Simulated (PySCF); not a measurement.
All values below come from PBE-D3(BJ)/def2-TZVP // PBE0-D3(BJ)/def2-SVP in PySCF. Gas-phase values, no solvent. One relaxed conformer stands for a flexible species; it need not be the lowest. Delta-SCF ions had no search for a lower state. Excitations are Tamm–Dancoff values on a coarser integration grid. The basis has no diffuse functions, so Rydberg states are missing or too high.

Reference species (SMILES): `O=S1(=O)C=CC=C1c1cccs1` (S–C–C–S torsion 180°) (neutral, multiplicity 1).

S1 excitation (TDA): 3.28 eV
vertical ionisation energy (Delta-SCF): 7.92 eV
hole reorganisation energy (four-point): 0.316 eV
adiabatic ionisation energy (no zero-point term): 7.76 eV

Changed species: `c1(cccs1)-c1ccc[se]1` (S–C–C–Se torsion 180°) (E = [Se]; the reference has E = S(=O)(=O)).

Q: What does the change do to the S1 excitation (TDA), vertical ionisation energy (Delta-SCF), hole reorganisation energy (four-point) and adiabatic ionisation energy (no zero-point term)?

A: the S1 excitation (TDA) rises by 0.60 eV, to 3.88 eV; the vertical ionisation energy (Delta-SCF) falls by 0.57 eV, to 7.35 eV; the hole reorganisation energy (four-point) hardly moves; the adiabatic ionisation energy (no zero-point term) decreases by 0.57 eV, to 7.19 eV.
